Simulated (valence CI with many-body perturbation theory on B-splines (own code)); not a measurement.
## E1 transitions of Pa76+

Level of theory: configuration interaction combined with many-body perturbation theory (CI+MBPT): five valence electrons over a frozen Dirac-Fock core [Ne], radial functions for each j: 9 s, 9 p, 8 d, 6 f, 3 g, 1 h, with the one-electron correlation potential Σ1 (screened to all orders), the two-electron term Σ2, the three-electron term Σ3, Breit, model QED; selected single and double excitations, second order for the rest (own B-spline code, finite nucleus).

No measured spectrum was set against this ion. As an estimate, large intervals hold to a few tenths of a per cent, small ones and those within an open d or f shell to about a per cent. Among the levels kept, up to 620 cm⁻¹ of a level comes from second order outside the variational space, and about a tenth of that is noise between levels of different J, which matters for small intervals.

Lines 1 to 50 of 245 in falling wavelength, among levels below 1880.3 eV, chosen from the strongest by gf and those to the six lowest levels. Wavelengths and rates use the calculated energies. Electric multipoles are in the length gauge, E1 and E2 with the static RPA response of the core. Weak lines are less certain than strong ones. Lines between different terms over intervals too small for the method are left out, as are lines whose strength nearly cancels. The highest levels of a list are the least certain.

Levels are named by their leading jj configuration (3d3/2^4 stands for four electrons in 3d with j = 3/2), which in mixed levels can hold well under half, so a name can repeat and another be missing. Letters in brackets count levels of one name in rising energy.

| λ vac (Å) | Upper | Lower | A (s⁻¹) | S (a.u.) |
| --- | --- | --- | --- | --- |
| 73.12 | (3s 3p1/2^2 3p3/2 3d3/2) J=5/2 [a] | (3s^2 3p1/2 3p3/2 3d3/2) J=3/2 [b] | 3.08e+09 | 3.56e-03 |
| 71.91 | (3s 3p1/2^2 3d3/2^2) J=3/2 | (3s^2 3p1/2 3d3/2^2) J=3/2 | 2.77e+09 | 2.03e-03 |
| 66.66 | (3s 3p1/2^2 3d3/2^2) J=5/2 | (3s^2 3p1/2 3d3/2^2) J=3/2 | 1.14e+10 | 1.00e-02 |
| 60.32 | (3s 3p1/2^2 3p3/2 3d3/2) J=7/2 | (3s^2 3p1/2 3p3/2 3d3/2) J=5/2 [b] | 1.56e+10 | 1.35e-02 |
| 60.28 | (3s 3p1/2^2 3p3/2 3d3/2) J=3/2 [b] | (3s^2 3p1/2 3p3/2 3d3/2) J=3/2 [b] | 7.42e+09 | 3.21e-03 |
| 59.10 | (3s 3p1/2^2 3p3/2 3d3/2) J=3/2 [b] | (3s^2 3p1/2 3p3/2 3d3/2) J=1/2 [b] | 4.60e+09 | 1.87e-03 |
| 56.23 | (3s 3p1/2^2 3d3/2^2) J=1/2 | (3s^2 3p1/2 3d3/2^2) J=1/2 | 4.10e+10 | 7.20e-03 |
| 54.40 | (3s 3p1/2^2 3p3/2 3d3/2) J=1/2 [b] | (3s^2 3p1/2 3p3/2 3d3/2) J=1/2 [b] | 1.77e+10 | 2.81e-03 |
| 53.97 | (3s 3p1/2^2 3p3/2 3d5/2) J=7/2 [a] | (3s^2 3p1/2 3p3/2 3d5/2) J=7/2 [b] | 1.38e+10 | 8.57e-03 |
| 53.87 | (3s 3p1/2^2 3p3/2 3d5/2) J=9/2 | (3s^2 3p1/2 3p3/2 3d5/2) J=9/2 | 2.13e+10 | 1.64e-02 |
| 53.45 | (3s 3p1/2^2 3p3/2 3d3/2) J=5/2 [a] | (3s^2 3p1/2 3p3/2 3d3/2) J=7/2 | 4.41e+09 | 2.00e-03 |
| 53.30 | (3s 3p1/2^2 3p3/2^2) J=5/2 | (3s^2 3p1/2 3p3/2^2) J=5/2 | 1.87e+10 | 8.40e-03 |
| 53.28 | (3s 3p1/2^2 3d3/2^2) J=3/2 | (3s^2 3p1/2 3d3/2^2) J=5/2 | 1.38e+10 | 4.11e-03 |
| 52.96 | (3s 3p1/2^2 3p3/2 3d5/2) J=7/2 [a] | (3s^2 3p1/2 3p3/2 3d5/2) J=5/2 [b] | 2.10e+10 | 1.23e-02 |
| 52.74 | (3s 3p1/2^2 3p3/2 3d3/2) J=5/2 [b] | (3s^2 3p1/2 3p3/2 3d3/2) J=5/2 [b] | 5.23e+09 | 2.27e-03 |
| 51.13 | (3s 3p1/2^2 3p3/2 3d3/2) J=3/2 [a] | (3s^2 3p1/2 3p3/2 3d3/2) J=3/2 [a] | 1.29e+10 | 3.40e-03 |
| 50.75 | (3s 3p1/2^2 3p3/2 3d3/2) J=3/2 [a] | (3s^2 3p1/2 3p3/2 3d3/2) J=1/2 [a] | 6.81e+09 | 1.76e-03 |
| 50.71 | (3s 3p1/2^2 3p3/2^2) J=3/2 | (3s^2 3p1/2 3p3/2^2) J=1/2 | 5.76e+07 | 1.48e-05 |
| 50.37 | (3s 3p1/2^2 3p3/2 3d5/2) J=9/2 | (3s^2 3p1/2 3p3/2 3d5/2) J=7/2 [a] | 4.78e+10 | 3.01e-02 |
| 50.34 | (3s 3p1/2^2 3d3/2^2) J=5/2 | (3s^2 3p1/2 3d3/2^2) J=5/2 | 2.96e+10 | 1.12e-02 |
| 50.34 | (3s 3p1/2^2 3p3/2 3d3/2) J=1/2 [a] | (3s^2 3p1/2 3p3/2 3d3/2) J=3/2 [a] | 2.34e+10 | 2.95e-03 |
| 50.25 | (3s 3p1/2^2 3p3/2 3d3/2) J=7/2 | (3s^2 3p1/2 3p3/2 3d3/2) J=7/2 | 3.00e+10 | 1.50e-02 |
| 50.21 | (3s 3p1/2^2 3p3/2 3d5/2) J=5/2 [a] | (3s^2 3p1/2 3p3/2 3d5/2) J=5/2 [a] | 3.07e+10 | 1.15e-02 |
| 50.21 | (3s 3p1/2^2 3p3/2^2) J=5/2 | (3s^2 3p1/2 3p3/2^2) J=3/2 | 3.14e+10 | 1.18e-02 |
| 50.14 | (3s 3p1/2^2 3p3/2 3d3/2) J=5/2 [a] | (3s^2 3p1/2 3p3/2 3d3/2) J=5/2 [a] | 2.92e+10 | 1.09e-02 |
| 50.08 | (3s^2 3p1/2 3d3/2^2) J=5/2 | (3s^2 3p1/2 3p3/2 3d3/2) J=3/2 [b] | 6.41e+09 | 2.38e-03 |
| 49.97 | (3s 3p1/2^2 3p3/2 3d3/2) J=1/2 [a] | (3s^2 3p1/2 3p3/2 3d3/2) J=1/2 [a] | 2.75e+10 | 3.39e-03 |
| 49.79 | (3s 3p1/2^2 3p3/2 3d5/2) J=7/2 [b] | (3s^2 3p1/2 3p3/2 3d5/2) J=7/2 [b] | 7.48e+09 | 3.65e-03 |
| 49.67 | (3s 3p1/2^2 3p3/2 3d3/2) J=3/2 [a] | (3s^2 3p1/2 3p3/2 3d3/2) J=5/2 [a] | 2.52e+10 | 6.09e-03 |
| 49.32 | (3s 3p1/2^2 3p3/2 3d5/2) J=5/2 [a] | (3s^2 3p1/2 3p3/2 3d5/2) J=3/2 [a] | 4.37e+10 | 1.55e-02 |
| 49.22 | (3s 3p1/2^2 3p3/2^2) J=1/2 | (3s^2 3p1/2 3p3/2^2) J=1/2 | 5.86e+10 | 6.90e-03 |
| 49.01 | (3s 3p1/2^2 3p3/2 3d5/2) J=1/2 | (3s^2 3p1/2 3p3/2 3d5/2) J=3/2 [b] | 5.68e+10 | 6.60e-03 |
| 48.93 | (3s 3p1/2^2 3p3/2 3d5/2) J=7/2 [b] | (3s^2 3p1/2 3p3/2 3d5/2) J=5/2 [b] | 1.77e+10 | 8.18e-03 |
| 48.68 | (3s 3p1/2^2 3p3/2 3d5/2) J=3/2 [b] | (3s^2 3p1/2 3p3/2 3d5/2) J=1/2 | 3.83e+10 | 8.71e-03 |
| 48.34 | (3s 3p1/2^2 3d3/2^2) J=3/2 | (3s 3p1/2^2 3p3/2 3d3/2) J=1/2 [b] | 5.88e+09 | 1.31e-03 |
| 47.96 | (3s 3p1/2^2 3p3/2 3d3/2) J=3/2 [a] | (3s 3p1/2^2 3p3/2^2) J=1/2 | 4.83e+09 | 1.05e-03 |
| 47.94 | (3s 3p1/2^2 3p3/2 3d5/2) J=3/2 [b] | (3s^2 3p1/2 3p3/2 3d5/2) J=3/2 [b] | 4.99e+10 | 1.09e-02 |
| 47.50 | (3s 3p1/2^2 3p3/2 3d5/2) J=3/2 [a] | (3s^2 3p1/2 3p3/2 3d5/2) J=5/2 [a] | 5.45e+10 | 1.15e-02 |
| 47.31 | (3s 3p1/2^2 3p3/2 3d3/2) J=7/2 | (3s^2 3p1/2 3p3/2 3d3/2) J=5/2 [a] | 8.15e+09 | 3.41e-03 |
| 47.31 | (3s 3p1/2^2 3p3/2 3d5/2) J=7/2 [a] | (3s^2 3p1/2 3p3/2 3d5/2) J=9/2 | 1.67e+10 | 6.97e-03 |
| 47.25 | (3s 3p1/2^2 3p3/2 3d3/2) J=1/2 [a] | (3s 3p1/2^2 3p3/2^2) J=1/2 | 1.84e+10 | 1.91e-03 |
| 47.04 | (3s 3p1/2^2 3p3/2 3d3/2) J=5/2 [a] | (3s 3p1/2^2 3p3/2^2) J=3/2 | 2.38e+10 | 7.33e-03 |
| 46.80 | (3s 3p1/2^2 3p3/2^2) J=3/2 | (3s^2 3p1/2 3p3/2^2) J=5/2 | 4.43e+10 | 8.96e-03 |
| 46.70 | (3s 3p1/2^2 3p3/2 3d5/2) J=3/2 [a] | (3s^2 3p1/2 3p3/2 3d5/2) J=3/2 [a] | 1.56e+10 | 3.13e-03 |
| 46.68 | (3s 3p1/2^2 3p3/2 3d5/2) J=5/2 [b] | (3s^2 3p1/2 3p3/2 3d5/2) J=7/2 [b] | 4.86e+10 | 1.46e-02 |
| 46.62 | (3s 3p1/2^2 3p3/2 3d3/2) J=3/2 [a] | (3s 3p1/2^2 3p3/2^2) J=3/2 | 1.56e+10 | 3.13e-03 |
| 46.59 | (3s^2 3p1/2 3p3/2 3d3/2) J=1/2 [a] | (3s^2 3p1/2 3p3/2^2) J=1/2 | 1.39e+10 | 1.39e-03 |
| 46.55 | (3s 3p1/2^2 3d3/2^2) J=3/2 | (3s 3p1/2^2 3p3/2 3d3/2) J=5/2 [b] | 7.30e+10 | 1.45e-02 |
| 46.33 | (3s^2 3p1/2 3d3/2 3d5/2) J=5/2 [a] | (3s^2 3p1/2 3p3/2 3d5/2) J=3/2 [b] | 4.72e+09 | 1.39e-03 |
| 46.27 | (3s^2 3p1/2 3p3/2 3d3/2) J=3/2 [a] | (3s^2 3p1/2 3p3/2^2) J=1/2 | 5.31e+09 | 1.04e-03 |

Run time: the run behind this took 2.9 min on one thread of Arm Neoverse V1. The host was shared, so the time is rough.
